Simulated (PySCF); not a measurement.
Compound: C5H12FOPSi.
Atom-mapped SMILES: `[CH3:1][P@:2]1(=[O:3])[CH2:4][CH2:5][Si@@H:6]([F:7])[CH2:8][CH2:9]1` (hydrogens: H10, H11, H12 on C1; H13, H14 on C4; H15, H16 on C5; H17 on Si6; H18, H19 on C8; H20, H21 on C9)

Cartesian coordinates in Å at the PBE0-D3(BJ)/def2-SVP level; atoms count from 1:
```xyz
21
C5H12FOPSi angstrom
C      3.1059   -0.0956    0.0820
P      1.4459    0.1512   -0.6053
O      1.3804    0.2156   -2.1026
C      0.7891    1.6638    0.1923
C     -0.6392    1.9429   -0.2985
Si    -1.8032    0.5525    0.1772
F     -3.2551    0.7684   -0.5317
C     -1.0366   -1.0588   -0.3986
C      0.4131   -1.1924    0.0909
H      3.5046   -1.0476   -0.2969
H      3.0999   -0.1108    1.1817
H      3.7574    0.7156   -0.2736
H      0.8392    1.5515    1.2897
H      1.4709    2.4870   -0.0781
H     -0.6271    2.0082   -1.4000
H     -1.0044    2.9106    0.0811
H     -2.0374    0.5338    1.6536
H     -1.0380   -1.0552   -1.5021
H     -1.6419   -1.9210   -0.0757
H      0.8602   -2.1434   -0.2444
H      0.4842   -1.1740    1.1925
```

Level: PBE0/pcSseg-1 in PySCF, non-relativistic, on one gas-phase PBE0-D3(BJ)/def2-SVP geometry that isn't relaxed in the solvent. The solvent is an IEF-PCM continuum (van der Waals radii × 1.2). Specific hydrogen bonds and non-electrostatic terms are outside this model.

Gas phase at PBE0/pcSseg-1: HOMO -7.45 eV, LUMO 0.36 eV, dipole 4.66 D.

Question: What does the continuum do to the energy, the frontier levels and the dipole at PBE0/pcSseg-1 in dichloromethane and acetonitrile?

Answer: 
| solvent | ε | E(solvent) − E(gas) (kcal/mol) | polarisation term (kcal/mol) | distortion of the solute (kcal/mol) | HOMO (eV) | LUMO (eV) | dipole (D) |
| --- | --- | --- | --- | --- | --- | --- | --- |
| dichloromethane | 8.93 | -9.83 | -11.58 | 1.75 | -7.51 | 0.66 | 6.11 |
| acetonitrile | 35.69 | -11.39 | -13.85 | 2.46 | -7.53 | 0.70 | 6.40 |

Polarisation term: ½ Σ q·V over the induced surface charges. Distortion: the rise of the solute's own energy as its density leaves the gas-phase optimum. From dichloromethane to acetonitrile the lowering changes by a factor 1.16, Onsager's factor (ε − 1)/(2ε + 1) by 1.14 and ε itself by 4.0.

Question: Which radius a makes the point-dipole formula ΔE = −[(ε − 1)/(2ε + 1)]·μ²/a³ give the value in acetonitrile, with the gas-phase dipole?

Answer: μ = 1.834 au and |ΔE| = 0.01816 Eh give a = 2.36 Å; the farthest nucleus lies 3.70 Å from the centroid of the nuclei, so such a sphere wouldn't even hold the nuclei. The formula assumes a rigid point dipole at the centre of a sphere.

Question: Give the dipole vector in the frame of the coordinates (D, pointing from negative to positive charge), gas and acetonitrile.

Answer: Gas (2.06, -0.43, 4.16), solvent (2.63, -0.57, 5.81). Its length changes by +37 % and its direction by 2°.

Question: Which Hirshfeld charges (PBE0/pcSseg-1) respond most in acetonitrile (means over atoms taken as equivalent)?

Answer: 
```json
{"atoms": "O3", "environment": "phosphoryl oxygen", "gas (e)": "-0.412", "solvent (e)": "-0.471", "change": "-0.059"}
{"atoms": "F7", "environment": "silicon-bound fluorine", "gas (e)": "-0.210", "solvent (e)": "-0.226", "change": "-0.016"}
{"atoms": "H13/H21", "environment": "methylene hydrogen", "gas (e)": "+0.041", "solvent (e)": "+0.056", "change": "+0.015"}
{"atoms": "H15/H18", "environment": "methylene hydrogen", "gas (e)": "+0.048", "solvent (e)": "+0.040", "change": "-0.008"}
{"atoms": "H10/H11/H12", "environment": "methyl hydrogen", "gas (e)": "+0.056", "solvent (e)": "+0.063", "change": "+0.007"}
{"atoms": "H14/H20", "environment": "methylene hydrogen", "gas (e)": "+0.050", "solvent (e)": "+0.056", "change": "+0.006"}
{"atoms": "H16/H19", "environment": "methylene hydrogen", "gas (e)": "+0.047", "solvent (e)": "+0.052", "change": "+0.005"}
{"atoms": "C4/C9", "environment": "sp3 carbon bound to phosphorus", "gas (e)": "-0.111", "solvent (e)": "-0.105", "change": "+0.006"}
```

Time: 51 s; peak memory 1.3 GiB. Hardware: one thread of an Arm Neoverse V2 (shared host). This is the whole shielding run at PBE0/pcSseg-1 in acetonitrile, SCF included.
